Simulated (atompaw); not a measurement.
# Building the PAW (atompaw) potential for calcium (Ca) (PBE, scalar-relativistic).

Ca (Z = 20), PAW, made with atompaw 4.2.0.5 (PBE, scalar-relativistic). Core [Ne], reference 3s2 3p6 3d0 4s2 4p0. Waves: 3s (bound): rc 1.75 bohr; 4s (bound): rc 2.40 bohr; 3p (bound): rc 1.80 bohr; 4p (bound, empty): rc 2.40 bohr; 3d (bound, empty): rc 1.75 bohr; 3d channel at 2.4 Ry: rc 1.75 bohr. Local part: troulliermartins scheme with l = 3 at 0 Ry, radius 1.60 bohr. Core correction: smooth core density matched at 2.15 bohr. Augmentation charge: sinc compensation charge, radius 2.20 bohr; PAW radius 2.40 bohr; waves and projectors: custom rrkj gramschmidtortho.

All-electron outer shells of the reference configuration (PBE, scalar-relativistic, ld1.x):

| shell | level (eV) | outermost node (bohr) | outermost maximum (bohr) |
| --- | --- | --- | --- |
| 2s | -414.37 | 0.10 | 0.30 |
| 2p | -334.74 | – | 0.25 |
| 3s | -47.09 | 0.45 | 0.99 |
| 3p | -28.01 | 0.42 | 1.04 |
| 4s | -3.77 | 1.43 | 3.42 |
| 3d | -1.95 | – | 1.27 |
| 4p | -1.40 | 1.63 | 4.39 |

**Question.** Is a potential produced?

**Answer.** No. atompaw 4.2.0.5 stopped with "atompaw: The overlap operator has at least one negative eigenvalue!": the overlap operator built from these waves and projectors is not positive definite.

Timing: the atompaw run behind this lasted 4.2 s of wall time on one thread (processor not recorded).
